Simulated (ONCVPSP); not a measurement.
selenium: ONCV pseudisation with PBEsol, scalar-relativistic reference atom.

ONCVPSP 4.0.1 input, shortened (lines: element, Z, core and valence counts, functional; n l f; lmax; l rc ep ncon nbas qcut; lloc lpopt rc5 dvloc0; l nproj debl; icmod fcfact rcfact), PBEsol, scalar-relativistic:

```
  Se 34.00    6    2  -116133      upf
    1    0    2.00
    2    0    2.00
    2    1    6.00
    3    0    2.00
    3    1    6.00
    3    2   10.00
    4    0    1.75
    4    1    4.25
    1
    0    1.60    0.00    4    7    5.10
    1    1.90    0.00    3    6    4.10
    4    4    1.40    0.00
    0    1    1.00
    1    2    2.00
    0    0.00    0.00
```

**Question.** Estimate the cutoffs (Ha) at which the residual kinetic energy of the hardest occupied pseudo-wave falls to 1 and 0.1 mHa per electron.

**Answer.** 12 Ha and 25 Ha.

**Question.** What does a ghost test show?

**Answer.** No bound ghost flagged; no localised positive-energy state flagged.

**Question.** Tests: 4s2 4p4; 4s2 4p3; 4s2 4p2; 4s1 4p4. Which has the largest error in its energy relative to the reference configuration, and how large is it?

**Answer.** 4s2 4p2, with -25 meV (all-electron minus pseudo) on +28.52 eV.

Timing: the ONCVPSP run behind this needed 2.8 s (wall time) on one thread (processor not recorded).
